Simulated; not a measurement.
The numbers below are computed, except where a source is named.
Fm78+, configuration [Ar] 3d4 (the NIST ground configuration). Level of theory: non-relativistic Kohn-Sham, LDA (Slater exchange, Perdew-Wang correlation), spin-unpolarised, spherical densities, point nucleus; relativity is left out, which matters for an element this heavy (a radial shooting solver on a logarithmic mesh with Libxc functionals).

Normalised radial functions P(r) = r R(r), r in bohr:

r             1s      3d
0.001198  2.1128  0.0001
0.001487  2.5476  0.0002
0.001845  3.0505  0.0004
0.00229   3.6214  0.0008
0.002865  4.2777  0.0014
0.003556  4.9550  0.0027
0.004413  5.6452  0.0050
0.005477  6.3003  0.0093
0.006798  6.8542  0.0169
0.008505  7.2335  0.0314
0.01056   7.3191  0.0561
0.0131    7.0516  0.0987
0.01626   6.3937  0.1703
0.02034   5.3341  0.2926
0.02525   4.0718  0.4783
0.03133   2.7672  0.7542
0.03889   1.6287  1.1379
0.04826   0.8023  1.6262
0.06038   0.3049  2.1957
0.07494   0.0907  2.6997
0.093     0.0192  3.0044
0.1154    0.0027  2.9593
0.1433    0.0002  2.5094
0.1792    0.0000  1.7399
0.2224    0.0000  0.9679
0.2761    0.0000  0.4049
0.3426    0.0000  0.1189
0.4252    0.0000  0.0225

1s: eigenvalue -125741 eV, 0 radial nodes, <r> = 0.0151 bohr, 90 % of the charge inside 0.0269 bohr. 3d: eigenvalue -10274.4 eV, 0 radial nodes, <r> = 0.120 bohr, 90 % of the charge inside 0.182 bohr.

Time and hardware: the run behind this needed 0.05 s (wall time) on one thread (processor not recorded).
